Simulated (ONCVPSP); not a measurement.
## Rn (Z = 86), ONCV: configuration errors across variants

Rn (Z = 86), optimised norm-conserving Vanderbilt (ONCV), made with ONCVPSP 4.0.1 (BLYP, fully relativistic). Core [Kr] 4d10 4f14, reference 5s2 5p6 5d10 6s2 6p4 (charge +2). Waves: 5s+6s: rc 1.30 bohr, ncon 4, nbas 8, qcut 11.2 1/bohr, 2 projectors; 5p+6p: rc 1.15 bohr, ncon 5, nbas 9, qcut 10.4 1/bohr, 3 projectors, debl 1.1 Ha; 5d: rc 1.00 bohr, ncon 4, nbas 8, qcut 9.4 1/bohr, 1 projector. Local part: polynomial inside 0.90 bohr (lpopt 2, dvloc0 0 Ha). Core correction: Teter function, fcfact 3, rcfact 1.5.

Open shells are filled in proportion to 2j + 1.

All-electron excitation energies from the reference (eV): (1) 5s2 5p6 5d10 6s2 6p6 -32.332; (2) 5s2 5p6 5d10 6s2 6p5 -20.492; (3) 5s2 5p6 5d10 6s2 6p3 29.875; (4) 5s2 5p6 5d9 6s2 6p6 20.362.

3 further variants failed, have other tests or another functional or relativity, and are left out.

Errors AE − PS in meV (a dash: test not solved or not reliable):

| change | (1) | (2) | (3) | (4) | bound ghosts | GHOST(+) flags above zero |
| --- | --- | --- | --- | --- | --- | --- |
| base | -2.2 | -1.2 | +1.4 | -4.3 | none | p1/2 |
| s: nproj 4 | -2.2 | -1.2 | +1.4 | -4.0 | none | s, p1/2 |
| s: qcut 12; p: qcut 11.2; d: qcut 10.1 | -2.2 | -1.2 | +1.5 | -4.0 | none | s |
| core correction Teter function, fcfact 3, rcfact 1.2 | -2.0 | -1.2 | +1.5 | +5.1 | none | p1/2 |

Give the same row for: local potential polynomial inside 0.90 bohr (lpopt 2, dvloc0 9 Ha).

-2.2, -1.3, +1.4, -5.7; bound ghosts: none; GHOST(+) flags above zero: p1/2.

Time and hardware: 5 timed runs behind this needed 9.6 to 11 s of wall time each (median 9.6 s), on one thread (processor not recorded).
